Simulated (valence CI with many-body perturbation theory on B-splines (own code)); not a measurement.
**Rf⁹⁹⁺: electric-dipole lines**

Method: configuration interaction combined with many-body perturbation theory (CI+MBPT): three valence electrons over a frozen Dirac-Fock core [He], radial functions for each j: 11 s, 11 p, 10 d, 8 f, 5 g, 2 h, with the one-electron correlation potential Σ1 (screened to all orders), the two-electron term Σ2, the three-electron term Σ3, Breit, model QED; selected single and double excitations, second order for the rest, scaled by the run's own slope (own B-spline code, finite nucleus).

The last digits are not significant, and no measured levels were compared; by estimate large intervals hold to a few tenths of a per cent, small ones and those within an open d or f shell to about a per cent.

Lines 101 to 150 of 582 in falling wavelength, among levels below 315220 × 10³ cm⁻¹, chosen from the strongest by gf and those to the six lowest levels. Wavelengths and rates use the calculated energies. Electric multipoles are in the length gauge, E1 and E2 with the static RPA response of the core. Weak lines are less certain than strong ones. Lines between different terms over intervals too small for the method are left out, as are lines whose strength nearly cancels.

Levels are named by their leading jj configuration (3d3/2^4 stands for four electrons in 3d with j = 3/2), which in mixed levels can hold well under half, so a name can repeat and another be missing. Letters in brackets count levels of one name in rising energy.

```
λ vac (nm)                          Upper                          Lower   A (s⁻¹)  S (a.u.)
    0.5392  (2p1/2 2p3/2 3d3/2) J=1/2 [b]  (2p1/2 2p3/2 3p1/2) J=3/2 [b]  2.57e+13  3.98e-03
    0.5328     (2s 2p3/2 3d3/2) J=5/2 [a]     (2s 2p3/2 3p1/2) J=3/2 [a]  1.81e+13  8.11e-03
    0.5316     (2s 2p3/2 3d3/2) J=5/2 [a]         (2s 2p3/2 3p1/2) J=5/2  2.08e+13  9.27e-03
    0.5311     (2s 2p3/2 3d3/2) J=3/2 [b]     (2s 2p3/2 3p1/2) J=3/2 [b]  1.67e+13  4.95e-03
    0.5307     (2s 2p3/2 3d3/2) J=3/2 [b]         (2s 2p3/2 3p1/2) J=1/2  2.11e+13  6.23e-03
    0.5305             (2s^2 3d3/2) J=3/2             (2s^2 3p1/2) J=1/2  3.80e+13  1.12e-02
    0.5301     (2s 2p3/2 3d3/2) J=3/2 [a]     (2s 2p3/2 3p1/2) J=3/2 [a]  3.15e+13  9.26e-03
    0.5301     (2s 2p3/2 3d3/2) J=5/2 [b]     (2s 2p3/2 3p1/2) J=3/2 [b]  3.92e+13  1.73e-02
    0.5299          (2p1/2^2 3d3/2) J=3/2          (2p1/2^2 3p1/2) J=1/2  3.97e+13  1.17e-02
    0.5294         (2s 2p3/2 3d3/2) J=7/2         (2s 2p3/2 3p1/2) J=5/2  3.90e+13  2.28e-02
    0.5290  (2p1/2 2p3/2 3d3/2) J=5/2 [a]      (2p1/2 2p3/2 3p1/2) J=5/2  1.02e+13  4.49e-03
    0.5280  (2p1/2 2p3/2 3p3/2) J=3/2 [a]     (2p1/2 2p3/2 3s) J=3/2 [b]  3.22e+13  9.36e-03
    0.5277     (2s 2p1/2 3d3/2) J=3/2 [a]     (2s 2p1/2 3p1/2) J=1/2 [a]  3.79e+13  1.10e-02
    0.5274  (2p1/2 2p3/2 3d3/2) J=5/2 [a]  (2p1/2 2p3/2 3p1/2) J=3/2 [a]  2.97e+13  1.29e-02
    0.5271     (2s 2p3/2 3d3/2) J=1/2 [a]     (2s 2p3/2 3p1/2) J=3/2 [a]  4.06e+13  5.88e-03
    0.5269     (2s 2p1/2 3p3/2) J=3/2 [b]        (2s 2p1/2 3s) J=1/2 [b]  2.97e+13  8.57e-03
    0.5266         (2s 2p1/2 3d3/2) J=5/2         (2s 2p1/2 3p1/2) J=3/2  3.98e+13  1.72e-02
    0.5266  (2p1/2 2p3/2 3d3/2) J=3/2 [a]  (2p1/2 2p3/2 3p1/2) J=3/2 [a]  1.46e+13  4.22e-03
    0.5265  (2p1/2 2p3/2 3p3/2) J=1/2 [a]         (2p1/2 2p3/2 3s) J=1/2  3.41e+13  4.92e-03
    0.5259     (2s 2p3/2 3p3/2) J=3/2 [a]        (2s 2p3/2 3s) J=3/2 [a]  4.46e+13  1.28e-02
    0.5259     (2s 2p3/2 3d3/2) J=1/2 [b]         (2s 2p3/2 3p1/2) J=1/2  3.44e+13  4.94e-03
    0.5258         (2s 2p1/2 3p3/2) J=1/2        (2s 2p1/2 3s) J=1/2 [b]  4.46e+13  6.40e-03
    0.5258  (2p1/2 2p3/2 3p3/2) J=3/2 [a]         (2p1/2 2p3/2 3s) J=1/2  1.17e+13  3.36e-03
    0.5258      (2p1/2 2p3/2 3d3/2) J=7/2      (2p1/2 2p3/2 3p1/2) J=5/2  4.05e+13  2.32e-02
    0.5257  (2p1/2 2p3/2 3d3/2) J=3/2 [a]      (2p1/2 2p3/2 3p1/2) J=1/2  2.23e+13  6.40e-03
    0.5248      (2p1/2 2p3/2 3p3/2) J=7/2         (2p1/2 2p3/2 3s) J=5/2  5.66e+13  3.23e-02
    0.5238  (2p1/2 2p3/2 3p3/2) J=5/2 [a]     (2p1/2 2p3/2 3s) J=3/2 [a]  5.59e+13  2.38e-02
    0.5233     (2s 2p3/2 3p3/2) J=5/2 [b]        (2s 2p3/2 3s) J=3/2 [b]  5.30e+13  2.25e-02
    0.5225  (2p1/2 2p3/2 3d3/2) J=1/2 [a]      (2p1/2 2p3/2 3p1/2) J=1/2  3.65e+13  5.13e-03
    0.5221     (2s 2p1/2 3d3/2) J=3/2 [b]         (2s 2p1/2 3p1/2) J=3/2  1.74e+13  4.89e-03
    0.5210  (2p1/2 2p3/2 3d3/2) J=5/2 [b]      (2p1/2 2p3/2 3p1/2) J=5/2  1.17e+13  4.90e-03
    0.5205          (2p1/2^2 3p3/2) J=3/2             (2p1/2^2 3s) J=1/2  5.59e+13  1.56e-02
    0.5194     (2s 2p3/2 3p3/2) J=5/2 [a]        (2s 2p3/2 3s) J=3/2 [a]  2.46e+13  1.02e-02
    0.5193         (2s 2p3/2 3p3/2) J=7/2            (2s 2p3/2 3s) J=5/2  5.92e+13  3.27e-02
    0.5179  (2p1/2 2p3/2 3p3/2) J=3/2 [b]     (2p1/2 2p3/2 3s) J=3/2 [b]  1.24e+13  3.41e-03
    0.5173     (2s 2p3/2 3p3/2) J=1/2 [a]        (2s 2p3/2 3s) J=3/2 [a]  4.92e+13  6.71e-03
    0.5169  (2p1/2 2p3/2 3p3/2) J=5/2 [b]     (2p1/2 2p3/2 3s) J=3/2 [b]  2.89e+13  1.18e-02
    0.5164     (2s 2p3/2 3p3/2) J=3/2 [b]        (2s 2p3/2 3s) J=3/2 [b]  2.72e+13  7.39e-03
    0.5158  (2p1/2 2p3/2 3p3/2) J=3/2 [b]         (2p1/2 2p3/2 3s) J=1/2  2.07e+13  5.60e-03
    0.5156     (2s 2p1/2 3p3/2) J=3/2 [a]        (2s 2p1/2 3s) J=1/2 [a]  5.50e+13  1.49e-02
    0.5153             (2s^2 3p3/2) J=3/2                (2s^2 3s) J=1/2  6.07e+13  1.64e-02
    0.5151         (2s 2p1/2 3p3/2) J=5/2            (2s 2p1/2 3s) J=3/2  6.04e+13  2.45e-02
    0.5151     (2s 2p3/2 3p3/2) J=3/2 [a]            (2s 2p3/2 3s) J=5/2  1.22e+13  3.29e-03
    0.5140  (2p1/2 2p3/2 3p3/2) J=5/2 [b]         (2p1/2 2p3/2 3s) J=5/2  2.98e+13  1.20e-02
    0.5128     (2s 2p1/2 3p3/2) J=3/2 [b]            (2s 2p1/2 3s) J=3/2  2.76e+13  7.34e-03
    0.5126     (2s 2p3/2 3p3/2) J=3/2 [b]            (2s 2p3/2 3s) J=1/2  3.40e+13  9.05e-03
    0.5122  (2p1/2 2p3/2 3p3/2) J=3/2 [b]     (2p1/2 2p3/2 3s) J=3/2 [a]  2.36e+13  6.26e-03
    0.5109     (2s 2p3/2 3p3/2) J=1/2 [b]            (2s 2p3/2 3s) J=1/2  4.96e+13  6.53e-03
    0.5088     (2s 2p3/2 3p3/2) J=5/2 [a]            (2s 2p3/2 3s) J=5/2  3.36e+13  1.31e-02
    0.5075  (2p1/2 2p3/2 3p3/2) J=1/2 [b]     (2p1/2 2p3/2 3s) J=3/2 [b]  4.66e+13  6.01e-03
```

Cost: the run behind this took 70 s of wall time on one thread of Arm Neoverse V2. The host was shared with other jobs.
